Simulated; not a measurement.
```xyz
15

C    -0.256   -0.660    3.069
O    -0.317   -0.594    1.685
Sc   -0.258   -0.326   -0.150
C    -1.439   -1.687   -1.408
O     0.731    1.037   -1.033
Si    1.597    2.227   -1.724
H     0.112   -1.640    3.395
H    -1.248   -0.512    3.510
H     0.414    0.107    3.476
H    -0.812   -2.175   -2.167
H    -2.212   -1.140   -1.966
H    -1.948   -2.480   -0.850
H     1.552    2.126   -3.209
H     3.023    2.155   -1.297
H     1.061    3.561   -1.331
```

Charge 0, multiplicity 1.

(1) List the ωB97M-V/def2-TZVPP orbital energies in eV. (Best estimate.)

## Answers

(1) The program gave: Occupied: -4411.77, -1806.97, -525.68, -525.40, -485.71, -400.09, -400.02, -399.99, -282.57, -279.83, -147.97, -102.10, -102.07, -102.07, -61.16, -38.98, -38.90, -38.62, -30.05, -28.93, -21.25, -20.71, -17.30, -15.09, -15.02, -15.01, -13.67, -13.05, -13.01, -12.69, -12.68, -10.85, -10.83, -10.62, -10.53, -9.17. Lowest empty: -0.30, 1.28, 1.58, 1.62, 1.95, 2.08, 2.22, 2.54.

Wall-clock times of runs on this molecule (15 atoms): wB97M-V/def2-TZVPP single point, 13 s; B97M-V/def2-TZVPP single point, 13 s. They ran on one NVIDIA H100 GPU, with 2 threads of AMD EPYC 7R13. The hosts and some GPUs were shared, so the times are rough. The program was a development build.
